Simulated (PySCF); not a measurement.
In(F)(OH)2(SH2) (FH4InO2S), SMILES S.[OH][In]([OH])[F] (of its parts, which are bonded in the computed structure), neutral, multiplicity 1.

The structure is a stationary point at B3LYP-D3(BJ)/def2-SVP. The def2 effective core potentials stand for the cores of In; spin–orbit coupling is left out. One conformer was computed; it need not be the lowest.

Calculation: B3LYP-D3(BJ)/def2-SVP (PySCF 2.14.0).

Frequencies are harmonic and unscaled.

Task: Estimate the vibrational spectrum. (Estimate from the structure and the level; the computed values follow.)

Result: 
```csv
mode,ν (cm⁻¹),IR (km/mol),moving atoms (share of kinetic energy)
1,54,0.3,"O 44 %, S 23 %, F 18 %"
2,80,3.6,"F 36 %, O 26 %, S 21 %, In 11 %"
3,97,21.8,"H 38 %, F 33 %, O 18 %, In 9 %"
4,106,18.1,"O 66 %, In 12 %, H 11 %, F 10 %"
5,143,35.1,"S 38 %, H 27 %, O 19 %, F 12 %"
6,165,78.3,"O 44 %, In 32 %, H 9 %"
7,185,18.9,"H 48 %, S 31 %, O 15 %"
8,215,89.8,H 88 %
9,238,42.7,"H 84 %, O 11 %"
10,431,34.7,H 93 %
11,535,102.2,H 88 %
12,556,12.5,"O 81 %, F 15 %"
13,595,64.7,"F 61 %, O 17 %, In 17 %"
14,611,80.5,"O 72 %, In 18 %, F 8 %"
15,803,74.4,H 92 %
16,842,80.3,H 93 %
17,1203,0.2,H 97 %
18,2511,98.6,H 97 %
19,2674,5.6,H 97 %
20,3815,52.3,H 94 %
21,3827,49.3,H 94 %
```
